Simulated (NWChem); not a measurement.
Species: GaH$_{3}$SOF$_{2}$; SMILES of its parts S.[OH][Ga]([F])[F]

```xyz
8

Ga     0.0286     0.5203    -0.1797
F     -0.5327     1.3676     1.2486
F      1.7668     0.2804    -0.3075
O     -0.9162     0.6012    -1.6900
H     -1.6519     1.2203    -1.6417
S     -0.3140    -1.9515     0.3231
H     -0.6736    -2.1458    -0.9671
H      1.0039    -2.1254     0.0674
```
Atoms are numbered in this order, from 1.

Level: PBE0/def2-SVP (NWChem), optimised geometry, unscaled harmonic frequencies. 

| frequency (cm⁻¹) | IR intensity (km/mol) |
|---|---|
| 59 | 6.0 |
| 99 | 4.0 |
| 124 | 9.4 |
| 172 | 24.9 |
| 182 | 18.3 |
| 193 | 26.2 |
| 214 | 55.4 |
| 246 | 133.7 |
| 442 | 61.7 |
| 488 | 5.5 |
| 649 | 19.2 |
| 723 | 76.1 |
| 736 | 105.7 |
| 826 | 83.8 |
| 1182 | 0.1 |
| 2699 | 18.8 |
| 2722 | 20.9 |
| 3915 | 78.6 |

The zero-point energy comes out as 22.4 kcal/mol. The thermal correction to the enthalpy at 298.15 K (with zero-point energy) is 28.5 kcal/mol, the heat capacity Cv is 26.9 cal/(mol K) and the entropy at 298.15 K and 1 atm (symmetry number 1) is 93.3 cal/(mol K). The dipole moment comes out as 3.94 D.

Rigid rotor and harmonic oscillator; modes under 100 cm⁻¹ make the entropy uncertain.
